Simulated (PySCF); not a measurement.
vinyl fluoride (C2H3F), singlet, geometry from GFN2-xTB.

Here is a job for PySCF.
```python
from pyscf import gto, scf, dft

mol = gto.Mole()
mol.atom = '''
    C    -0.00023788    0.43449972    0.00081824
    C     1.18088301   -0.14251782   -0.00743430
    F    -1.13849945   -0.27602062    0.00639030
    H    -0.19582915    1.49728660    0.00400312
    H     1.28183807   -1.21329030   -0.01005988
    H     2.07661539    0.44829788   -0.01175956
'''
mol.basis = '6-31g*'
mol.verbose = 4
mol.build()

mf = dft.RKS(mol)
mf.xc = 'b3lyp'
mf.grids.atom_grid = (99, 590)
mf.grids.prune = None
mf.kernel()
```

### Question
What does this run give for the dipole moment, Mulliken (on the basis functions themselves) charges in atom order, HOMO-LUMO gap, nuclear repulsion energy?

### Answer

| Property | Result |
|---|---|
| dipole moment | 1.23 D |
| Mulliken (on the basis functions themselves) charges in atom order | C1 0.23, C2 -0.38, F3 -0.29, H4 0.14, H5 0.16, H6 0.15 |
| HOMO-LUMO gap | 7.77 eV |
| nuclear repulsion energy | 67.7907 Eh |
